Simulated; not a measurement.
Relaxation of a periodic cell of 13 atoms, Zn₁₂C (host Zn, host structure hcp, interstitial C), to a largest force component of 0.03 eV/Å in at most 60 steps.

All numbers below come from an electronic-structure code, DFT PBE, scalar-relativistic, plane waves, PAW. Settings: cutoff 420 eV, k mesh 4x3x3, fermi-dirac smearing 0.05 eV, no spin polarisation.

```xyz
13
Lattice="5.3200 0.0000 0.0000 -3.9900 6.9109 0.0000 0.0000 0.0000 4.9370" Properties=species:S:1:pos:R:3
Zn 0.000 0.000 0.000
Zn 0.000 1.536 2.468
Zn -1.330 2.304 0.000
Zn -1.330 3.839 2.468
Zn -2.660 4.607 0.000
Zn -2.660 6.143 2.468
Zn 2.660 0.000 0.000
Zn 2.660 1.536 2.468
Zn 1.330 2.304 0.000
Zn 1.330 3.839 2.468
Zn 0.000 4.607 0.000
Zn 0.000 6.143 2.468
C -1.334 3.806 5.641
```

Problem. Where does it end, and by what steps?

Solution. The run converged. Limits of this set-up: coarse k mesh, a small cell, in which the defect meets its images, a typed lattice constant that wasn't relaxed here. After 16 steps the energy has fallen by 3.318 eV; C13 moved furthest, 0.83 Å. Joined: Zn2–C13 (3.17 → 2.04 Å), Zn8–C13 (3.17 → 2.03 Å).

| step | energy less start (eV) | largest force component (eV/Å) | accepted |
| --- | --- | --- | --- |
| 0 | 0.0000 | 7.245 | yes |
| 1 | -1.6466 | 3.891 | yes |
| 2 | -2.5198 | 0.795 | yes |
| 3 | -2.6639 | 0.358 | yes |
| 4 | -2.7332 | 0.174 | yes |
| 5 | -2.8471 | 0.190 | yes |
| 6 | -2.9966 | 0.243 | yes |
| 7 | -3.1298 | 0.315 | yes |
| 8 | -3.2123 | 0.203 | yes |
| 9 | -3.2755 | 0.070 | yes |
| 10 | -3.2965 | 0.056 | yes |
| 11 | -3.2943 | 0.288 | no |
| 12 | -3.3068 | 0.030 | yes |
| 13 | -3.3139 | 0.050 | yes |
| 14 | -3.3142 | 0.060 | yes |
| 15 | -3.3063 | 0.067 | no |
| 16 | -3.3177 | 0.007 | yes |

```xyz
13
Lattice="5.3200 0.0000 0.0000 -3.9900 6.9109 0.0000 0.0000 0.0000 4.9370" Properties=species:S:1:pos:R:3
Zn 0.000 -0.284 -0.012
Zn 0.064 1.847 1.957
Zn -1.333 1.888 -0.537
Zn -1.328 4.365 2.916
Zn -2.725 4.413 0.429
Zn -2.663 6.539 2.411
Zn 2.654 -0.279 -0.015
Zn 2.574 1.904 1.961
Zn 1.336 1.933 -0.661
Zn 1.325 4.320 3.042
Zn 0.087 4.349 0.414
Zn 0.004 6.540 2.422
C -1.330 3.128 6.125
```

Whether the end is a true minimum wasn't checked by a vibrational analysis.

The run took 83 s on 4 threads of Intel(R) Xeon(R) Platinum 8488C (Sapphire Rapids), on a shared host, peak memory 0.79 GiB.
